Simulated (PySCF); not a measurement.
Ga(H)2(F)(AsH3) (AsFGaH₅), SMILES [AsH3].[GaH2][F] (of its parts, which are bonded in the computed structure), neutral, multiplicity 1.

The structure is a stationary point at B3LYP-D3(BJ)/def2-SVP. The structure was generated by enumeration; whether it is a known compound was not checked.

All values below come from PBE/def2-TZVPD (PySCF).

Symmetry labels are those of the subgroup Cs that the program uses (full group Cs).

Question: List the valence orbital energies around the gap with their symmetry. (Estimate from the structure and the level; the computed values follow.)

Answer: 
```csv
orbital,symmetry,energy (eV)
HOMO−7,A',-11.29
HOMO−6,A',-10.12
HOMO−5,A",-10.11
HOMO−4,A',-8.66
HOMO−3,A',-8.44
HOMO−2,A",-8.44
HOMO−1,A',-7.34
HOMO,A",-6.93
LUMO,A',-1.44
LUMO+1,A',-1.22
LUMO+2,A",-1.10
LUMO+3,A',-0.52
```
